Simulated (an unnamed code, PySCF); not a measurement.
Reaction (SMILES): COB(O)O [methoxyboronic acid] -> [CH2]OB(O)O + H atom (the C-H bond at the site shown breaks; other sites are not compared here)
Geometries: B3LYP-D3(BJ)/def2-TZVP minima from the unnamed code, one conformer each, not searched for the lowest. Frequencies are from the unnamed code or PySCF.
Geometry of the first species:
```xyz
10

C      1.5112    -0.2567     1.1330
O      0.8895     0.3703     0.0153
B     -0.4006     0.0815    -0.3171
O     -0.9788     0.6980    -1.3984
O     -1.1250    -0.8187     0.4185
H      0.9774    -0.0274     2.0570
H      2.5273     0.1286     1.1975
H      1.5420    -1.3404     1.0063
H     -0.3778     1.3077    -1.8373
H     -2.0185    -0.9328     0.0809
```
Charge 0, spin multiplicity 1.

Property: bond dissociation energy (enthalpy at 298 K, with B3LYP-D3(BJ) rigid-rotor harmonic-oscillator terms), in kcal/mol. Valence correlation only, unless marked. Open shells are spin-unrestricted. Spin-orbit coupling is left out. Non-relativistic. Basis-set limits of correlation are two-point, X^-3; Hartree-Fock from the larger set. The bracket is a focal-point correction in the basis named.

```json
[
 {"level": "HF/cc-pVQZ", "program": "unnamed code", "bond dissociation energy (kcal/mol)": "77.8"},
 {"level": "B97M-V/def2-TZVPD", "program": "unnamed code", "bond dissociation energy (kcal/mol)": "99.6"},
 {"level": "CAM-B3LYP-D4/def2-TZVPD", "program": "unnamed code + dftd4", "bond dissociation energy (kcal/mol)": "99.4"},
 {"level": "B2PLYP-D4/def2-TZVPD", "program": "unnamed code + dftd4", "bond dissociation energy (kcal/mol)": "99.1"},
 {"level": "RI-MP2/cc-pVTZ", "program": "unnamed code", "bond dissociation energy (kcal/mol)": "100.6"},
 {"level": "CCSD/cc-pVTZ", "program": "unnamed code", "bond dissociation energy (kcal/mol)": "100.6"},
 {"level": "CCSD(T)/cc-pVDZ", "program": "unnamed code", "bond dissociation energy (kcal/mol)": "98.7"},
 {"level": "CCSD(T) with core electrons/cc-pwCVTZ", "program": "unnamed code", "bond dissociation energy (kcal/mol)": "101.2"},
 {"level": "RI-MP2/CBS(cc-pVTZ,cc-pVQZ)+[CCSD(T)-MP2]/cc-pVQZ", "program": "unnamed code", "bond dissociation energy (kcal/mol)": "102.4"},
 {"level": "CCSD(T)/CBS(cc-pVTZ,cc-pVQZ)", "program": "unnamed code", "bond dissociation energy (kcal/mol)": "102.2"}
]
```
